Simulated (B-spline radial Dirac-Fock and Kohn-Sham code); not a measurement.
# Elastic scattering of 130 keV positrons by neutral lawrencium

Level of theory: relativistic (Dirac) partial waves in the static field of the Dirac-Fock atom, without polarisation or absorption potentials; a B-spline atomic structure program.

```tsv
θ (°)	dσ/dΩ (a₀²/sr)	Sherman function
5	2.53	0.000
10	0.253	0.001
15	0.0629	0.002
20	0.0223	0.003
25	0.00983	0.004
30	0.00504	0.006
35	0.00285	0.007
40	0.00174	0.009
45	0.00112	0.011
50	0.000756	0.013
55	0.000531	0.014
60	0.000386	0.016
65	0.000289	0.017
70	0.000221	0.019
75	0.000174	0.020
80	0.000139	0.021
85	0.000113	0.022
90	9.39e-05	0.023
95	7.90e-05	0.023
100	6.74e-05	0.024
105	5.83e-05	0.024
110	5.10e-05	0.024
115	4.51e-05	0.023
120	4.04e-05	0.022
125	3.65e-05	0.022
130	3.33e-05	0.020
135	3.08e-05	0.019
140	2.86e-05	0.017
145	2.69e-05	0.016
150	2.55e-05	0.014
155	2.43e-05	0.012
160	2.35e-05	0.010
165	2.28e-05	0.007
170	2.23e-05	0.005
175	2.21e-05	0.002
```

The total elastic cross section is 0.947 a₀², the first transport cross section 0.00344 a₀² and the second, weighted with (3/2) sin²θ, 0.00859 a₀². The mean deflection is ⟨1 − cos θ⟩ = 0.00363, and 0.030 % of the collisions scatter beyond 90°.

Phase shifts modulo π (rad) for κ = −1 to −5: -0.738, 0.059, 0.528, 0.853, 1.097.

Values without a named source are computed, but for edge energies of neutral atoms, which are taken from tables.
